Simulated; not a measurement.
A set of 12 reactions (silylene loss), with CCSD(T)/CBS values in kJ/mol:

| reaction | ΔE |
| --- | --- |
| `N[CH2][Zn][SiH3]` → `N[CH2][ZnH]` + `[SiH2]` | 254.7 |
| `[SiH3]BB1CC1` → `BB1CC1` + `[SiH2]` | 236.1 |
| `OC(O)(F)N[SiH3]` → `NC(O)(O)F` + `[SiH2]` | 277.5 |
| `C[As](C)[SiH3]` → `C[AsH]C` + `[SiH2]` | 263.9 |
| `[SiH3][SiH]1CO[SiH2]1` → `C1O[SiH2][SiH2]1` + `[SiH2]` | 245.5 |
| `C[Si](O)(O)[SiH3]` → `C[SiH](O)O` + `[SiH2]` | 219.4 |
| `[SiH3][SiH2][NH][GeH3]` → `[SiH3][NH][GeH3]` + `[SiH2]` | 233.9 |
| `B[CH2][GeH2][SiH3]` → `B[CH2][GeH3]` + `[SiH2]` | 253.9 |
| `FBN([SiH3])[SiH3]` → `FBN[SiH3]` + `[SiH2]` | 282.5 |
| `C[Se][SiH3]` → `C[SeH]` + `[SiH2]` | 297.2 |
| `O[CH2][GeH2][SiH3]` → `O[CH2][GeH3]` + `[SiH2]` | 253.0 |
| `[CH3][Sb]([SiH3])[SH]` → `[CH3][SbH][SH]` + `[SiH2]` | 273.9 |

Computed with an electronic-structure code on PBE0-D4/def2-TZVP structures; ΔE is electronic, products minus reactants. CCSD(T)/CBS is the MP2 limit (def2-TZVPP, def2-QZVPP) plus CCSD(T) − MP2 in def2-TZVPP, frozen cores. This one scheme is used for every species. Functionals use def2-TZVPP. B3LYP here is the variant with VWN-RPA as its local correlation; programs differ in this. Elements past krypton have def2 core potentials. For As, Ge, Sb, Se outer-core shells are correlated without core-valence functions, which leaves a few kJ/mol of doubt a bond. Scalar relativity is left out up to krypton. One conformer a species, not always the lowest.

Give the mean, mean absolute and largest difference (level minus CCSD(T)/CBS, kJ/mol) for: PBE-D4, r2SCAN-D4, B3LYP-D4, ωB97X-V, B2PLYP, PBE, r2SCAN, HF/def2-TZVPP, SCS-MP2/def2-TZVPP, CCSD/def2-TZVPP, CCSD(T)/def2-TZVPP, MP2/def2-QZVPP, SCS-MP2/def2-QZVPP, MP2/CBS(def2). (Estimate.)

Computed: 
```csv
level,mean,mean absolute,largest
PBE-D4,9.7,11.5,17.1
r2SCAN-D4,21.8,21.8,26.9
B3LYP-D4,-4.3,4.3,-7.5
ωB97X-V,8.1,8.1,12.3
B2PLYP,-7.5,7.5,-10.9
PBE,0.8,7.6,-16.8
r2SCAN,19.4,19.4,24.7
HF/def2-TZVPP,-28.2,28.2,-39.6
SCS-MP2/def2-TZVPP,-3.2,4.6,-7.7
CCSD/def2-TZVPP,-13.8,13.8,-19.1
CCSD(T)/def2-TZVPP,-8.0,8.0,-12.4
MP2/def2-QZVPP,15.2,15.2,20.1
SCS-MP2/def2-QZVPP,1.5,3.1,9.3
MP2/CBS(def2),18.5,18.5,24.3
```

The largest T1 diagnostic in the set is 0.016, for `[SiH3]BB1CC1` (customary mark 0.02).

CCSD(T)/CBS is a level of theory with its own doubt, and the functionals carry their triple-zeta basis error, so these figures describe this set and don't rank the functionals.

Wall-clock times of runs on species here (3 to 13 atoms): CCSD(T)/def2-QZVPP single point, 2.1 s on 2 threads; B3LYP-D4/def2-TZVPP single point (25 runs), 0.3 to 10 s each on 2 to 4 threads, plus one NVIDIA H100 GPU for one of the runs; MP2/def2-QZVPP single point (22 runs), 9.5 to 44 s each on 2 to 4 threads, plus one NVIDIA H100 GPU for one of the runs; CCSD(T)/def2-TZVPP single point (23 runs), 0.35 s to 6.2 min each on 2 to 4 threads, plus one NVIDIA H100 GPU for one of the runs. They ran on various AMD EPYC, Arm Neoverse and Intel Xeon processors (where recorded). Some hosts and some GPUs were shared, and the program was a development build.
